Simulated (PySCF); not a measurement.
# Radial density of Fm⁶¹⁺ (fermium, charge +61)

M06-L, [Kr] 4d3, high-spin 4F determinant. All numbers are calculated (PySCF 2.14, no relativity, point nucleus, in an even-tempered Gaussian basis (17 s from 9.5 bohr⁻², ratio 2.5; 11 p from 12 bohr⁻², ratio 2.5; 8 d from 12 bohr⁻², ratio 2.5; 4 f from 52 bohr⁻², ratio 2.7; 3 g from 78 bohr⁻², ratio 2.7)).

```tsv
r (bohr)	4πr²ρ (e/bohr)	4πr²(ρα − ρβ)
0.000272	0.6398	0.0000
0.000458	1.744	0.0000
0.000771	4.636	0.0000
0.00130	11.81	0.0000
0.00218	28.01	0.0000
0.00367	58.95	0.0001
0.00617	101.8	0.0004
0.0104	129.9	0.0041
0.0175	122.7	0.0506
0.0294	148.3	0.4971
0.0494	184.3	2.9425
0.0831	153.8	6.1054
0.140	147.8	0.0557
0.235	60.52	12.8094
0.395	23.67	5.0067
0.665	0.2169	0.0567
```

A non-relativistic calculation at this Z misses sizeable relativistic shifts. Spin-orbit coupling is strong in this species (close to jj coupling), so the high-spin LS determinant is a model state, not a physical level.
